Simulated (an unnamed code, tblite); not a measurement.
Removing and adding an electron: cis-Ni(mmp)2 (C10H22NiO4). Charge 0, multiplicity 1. Geometry: r2SCAN-D4/def2-SVP. The unnamed code, gas phase; energy differences of separate SCF runs; the oxidised species was run as a doublet alone; the reduced species was run as a doublet alone.

Cartesian coordinates in Å:
```
Ni 0.0041 -0.1111 0.0534
O -0.9431 -1.6281 -0.1882
C -2.2406 -1.2611 -0.5376
C -2.9574 -0.5415 0.6195
C -3.0085 -2.5222 -0.9386
C -2.1134 -0.3296 -1.7501
O -1.1076 0.6506 -1.3769
C -0.3921 1.1720 -2.4908
H -2.9157 -1.1842 1.5114
H -2.4353 0.3989 0.8646
H -4.0115 -0.3111 0.3866
H -3.0754 -3.1875 -0.0650
H -2.4599 -3.0576 -1.7286
H -4.0287 -2.2952 -1.2900
H -3.0341 0.2114 -2.0370
H -1.7299 -0.9066 -2.6100
H 0.3617 1.8691 -2.1018
H -1.0838 1.7034 -3.1669
H 0.1135 0.3600 -3.0422
O 1.0347 -0.8147 1.3572
C 2.2968 -0.2344 1.2527
C 3.0011 -0.6404 -0.0548
C 3.1286 -0.6650 2.4626
C 2.0780 1.2836 1.2936
O 1.0251 1.5455 0.3269
C 0.2468 2.6941 0.6427
H 3.0243 -1.7387 -0.1140
H 2.4298 -0.2742 -0.9245
H 4.0320 -0.2512 -0.1188
H 3.2613 -1.7566 2.4293
H 2.5913 -0.4191 3.3912
H 4.1225 -0.1876 2.4764
H 2.9552 1.9013 1.0257
H 1.7061 1.5680 2.2938
H -0.5368 2.7820 -0.1214
H 0.8845 3.5947 0.6341
H -0.2238 2.5833 1.6353
```

The xTB rows come from tblite. Single mean-field runs in def2-TZVP are fitted with def2-universal-jkfit. The order of the spin states hangs on the level: the triplet lies 0.12 eV below the singlet at PBE0-D4/def2-TZVP, but 0.30 eV above it at PBE-D4/def2-TZVP.

```csv
level,−HOMO (eV),vertical IE (eV),−LUMO (eV),vertical EA (eV),HOMO–LUMO gap (eV),IE − EA (eV),remarks
GFN2-xTB,8.76,11.51,6.78,3.91,1.97,7.60,–
revPBE-D4/def2-TZVP,3.46,6.43,2.17,-0.18,1.29,6.60,"HOMO above zero (-1 doublet), restricted SCF unstable in HF (singlet)"
r2SCAN-D4/def2-TZVP,3.87,6.48,2.07,-0.24,1.80,6.72,"HOMO above zero (-1 doublet), restricted SCF unstable in HF (singlet), spin-contaminated (⟨S²⟩ 0.83) (+1 doublet)"
PBE0-D4/def2-TZVP,5.61,7.02,0.66,-0.19,4.95,7.21,"HOMO above zero (-1 doublet), restricted SCF unstable in HF (singlet), spin-contaminated (⟨S²⟩ 0.84) (+1 doublet)"
```

Estimate the rows for GFN1-xTB, PBE-D4/def2-TZVP, r2SCANh-D4/def2-TZVP.


| level | −HOMO (eV) | vertical IE (eV) | −LUMO (eV) | vertical EA (eV) | HOMO–LUMO gap (eV) | IE − EA (eV) | remarks |
| --- | --- | --- | --- | --- | --- | --- | --- |
| GFN1-xTB | 9.78 | 12.79 | 7.98 | 4.74 | 1.80 | 8.04 | – |
| PBE-D4/def2-TZVP | 3.56 | 6.40 | 2.29 | -0.20 | 1.27 | 6.60 | HOMO above zero (-1 doublet), restricted SCF unstable in HF (singlet) |
| r2SCANh-D4/def2-TZVP | 4.70 | 6.71 | 1.47 | -0.20 | 3.23 | 6.91 | HOMO above zero (-1 doublet), restricted SCF unstable in HF (singlet), spin-contaminated (⟨S²⟩ 0.85) (+1 doublet) |

Relaxing the reduced species (r2SCAN-D4/def2-SVP) changes its energy by -0.85 eV at PBE-D4/def2-TZVP, so the adiabatic electron affinity to this nearest minimum is 0.66 eV. At PBE0-D4/def2-TZVP it is 0.89 eV. The highest occupied level of the relaxed charge -1 doublet lies above zero (up to 1.77 eV). It is a level of β spin, whose loss leaves a triplet; that state wasn't run at this geometry and level. The electron is either unbound and held by the finite basis, or the level is raised by self-interaction error.  Run but left out: BHLYP-D4/def2-TZVP (singlet: restricted singlet, unstable in another Hartree–Fock run and untested here).   A HOMO above zero means that the electron is unbound at that level or that self-interaction error raises the level; the energy of removing that electron tells which. Raw xTB energy differences between charge states are shifted by several eV; the methods need an empirical correction for them. Sets without diffuse functions give affinities that are too small. A negative affinity means that the extra electron isn't bound; its size then hangs on the basis.

Wall time of the runs with 37 atoms in the input: PBE-D4/def2-TZVP single point in the unnamed code (4 runs), 4.8 to 8 s each on one NVIDIA H100 GPU, with 2 threads; revPBE-D4/def2-TZVP single point in the unnamed code (3 runs), 4.4 to 7.5 s each on one NVIDIA H100 GPU, with 2 threads; r2SCAN-D4/def2-TZVP single point in the unnamed code (3 runs), 5.5 to 13 s each on one NVIDIA H100 GPU, with 2 threads; PBE0-D4/def2-TZVP single point in the unnamed code (3 runs), 3.9 to 14 s each on one NVIDIA H100 GPU, with 2 threads; r2SCANh-D4/def2-TZVP single point in the unnamed code (3 runs), 3.9 to 22 s each on one NVIDIA H100 GPU, with 2 threads. They ran on 2 threads of AMD EPYC 7R13, plus one NVIDIA H100 GPU. Each time covers all that its run computed. The hosts and some GPUs were shared with other jobs. The unnamed code was a development build.
